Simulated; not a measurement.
Consider the ligand exchange at a W–O bond: `C[O][W](=[O])([OH])=[S]` + NH₃ → `C[O][W]([NH2])(=[O])=[S]` + H₂O.

Isolated molecules relaxed with PBE0-D4/def2-TZVP; ΔE leaves out vibrations. CCSD(T)/CBS adds triple-zeta CCSD(T) − MP2 to the extrapolated MP2 energy (def2 sets, frozen cores). This one scheme is used for every species. Functionals use def2-TZVPP. HSE06 is defined as in plane-wave codes. Elements past krypton have def2 core potentials. For W outer-core shells are correlated without core-valence functions, which leaves a few kJ/mol of doubt a bond. Each species was taken in one conformer, which may not be the lowest.

(1) Is it downhill or uphill in electronic energy at CCSD(T)/CBS, and by how much? (Estimate.)

(2) What do these levels give: revPBE-D4, PBE0-D4, B2PLYP, PBE-QIDH, BLYP, r2SCAN, r2SCANh, r2SCAN0, HSE06, RPA@PBE/def2-TZVPP, HF/def2-SVP, CCSD(T)/def2-TZVPP? (Estimate.)

(3) What do rigid-rotor, harmonic-oscillator terms from PBE0-D4/def2-TZVP frequencies (298.15 K, 1 bar) make of the CCSD(T)/CBS value? (Best estimate.)

Largest T1 diagnostic among the species: 0.022, so the coupled-cluster value is less sure than usual.

Answers

(1) The calculation gave: Uphill: ΔE = +0.21 eV.

(2) The program gave: revPBE-D4 0.26, PBE0-D4 0.24, B2PLYP 0.29, PBE-QIDH 0.24, BLYP 0.35, r2SCAN 0.32, r2SCANh 0.30, r2SCAN0 0.28, HSE06 0.26, RPA@PBE/def2-TZVPP 0.24, HF/def2-SVP 0.28, CCSD(T)/def2-TZVPP 0.23 eV.

(3) The program gave: ΔZPE = -0.02 eV, ΔH = +0.19 eV, ΔS = -2 J/(mol·K), ΔG = +0.20 eV. Modes under 50 cm⁻¹ make the entropy rough.

In def2-TZVPP, CCSD(T) changes the Hartree–Fock value by −0.08 eV (the triples alone add −0.00 eV) and MP2 changes it by −0.10 eV. From r2SCAN to r2SCAN0 (25 % exact exchange), in def2-TZVPP and without D4, ΔE moves by −0.04 eV. At CCSD(T), def2-SVP lies +0.05 eV from the extrapolated value and def2-TZVPP +0.02 eV.

Wall-clock times of runs on species here (3 to 11 atoms): PBE0-D4/def2-TZVPP single point (4 runs), 0.2 to 6 s each on 2 to 4 threads, plus one NVIDIA H100 GPU for one of the runs; PBE0-D4/def2-TZVP relaxation (4 runs), 0.8 s to 3.3 min each on 2 to 4 threads, plus one NVIDIA H100 GPU for one of the runs. They ran on AMD EPYC 7R13 or Arm Neoverse V1 (where recorded). Some hosts and some GPUs were shared, so the times are rough. The program was a development build.
